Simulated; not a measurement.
Reactions of CH3FO2W (`[CH3][W](=[O])(=[O])[F]`).

Program: an electronic-structure code. Geometries: PBE0-D4/def2-TZVP. ΔE: electronic, gas phase. CBS: MP2 limit from def2 TZ/QZ plus the TZ coupled-cluster correction, frozen cores. Double bonds are as drawn, so ΔE can hold a change between cis and trans. Elements past krypton have def2 core potentials. For In, Sn, Te, W outer-core shells are correlated without core-valence functions, which leaves a few kJ/mol of doubt a bond. One conformer a species, not always the lowest.

**Question.** Order these by ΔE at CCSD(T)/CBS, lowest first. (Estimate.)
A. `[CH3][W](=[O])(=[O])[F]` + `C[O][SnH3]` → `C[O][W](=[O])(=[O])[F]` + `[CH3][SnH3]`
B. `[CH3][W](=[O])(=[O])[F]` + `N/C=C(\N)F` → `[NH2][W](=[O])(=[O])[F]` + `C/C=C(\N)F`
C. `[CH3][W](=[O])(=[O])[F]` + `C[SiH2][SnH2][CH3]` → `[CH3][W]([CH3])(=[O])=[O]` + `C[SiH2][SnH2][F]`
D. `[CH3][W](=[O])(=[O])[F]` + `NC#C[TeH]` → `[CH3][W]([NH2])(=[O])=[O]` + `FC#C[TeH]`
E. `[CH3][W](=[O])(=[O])[F]` + `C[N](C)[InH][SH]` → `C[N](C)[W](=[O])(=[O])[F]` + `[CH3][InH][SH]`

**Answer.** B (-1.10 eV), A (-0.85 eV), E (-0.75 eV), C (+0.72 eV), D (+1.37 eV).

Largest T1 diagnostic: 0.023, for `[CH3][W]([CH3])(=[O])=[O]`.

Wall-clock times of runs on species here: PBE0-D4/def2-TZVP vibrational analysis (12 runs), 30 s to 2.8 min each. They ran on 2 to 4 threads of various AMD EPYC, Arm Neoverse and Intel Xeon processors (where recorded), plus one NVIDIA H100 GPU for one of the runs. Some shared hosts and GPUs; development build.
